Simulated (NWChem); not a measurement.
```
                    SMILES  formula       geometry optimised at
-  -----------------------  -------  --------------------------
A  [O]=[Cr]([F])(=[S])[Br]  CrSOBrF  B3LYP/6-31G* (spherical d)
B                NB(F)C#CC  C3H5BFN         PBE-D3(BJ)/def2-SVP
C               C=C[SiH2]F  C2H5FSi         PBE-D3(BJ)/def2-SVP
D              C(Cl)(Br)Br  CHBr2Cl         PBE-D3(BJ)/def2-SVP
```

Question: Rank by dipole moment, lowest first, as NWChem gives it at B3PW91/6-31G*. Flexible species stand in one conformer each, which need not be the lowest.

Answer: A (0.71 D), D (1.14 D), C (1.66 D), B (2.45 D)
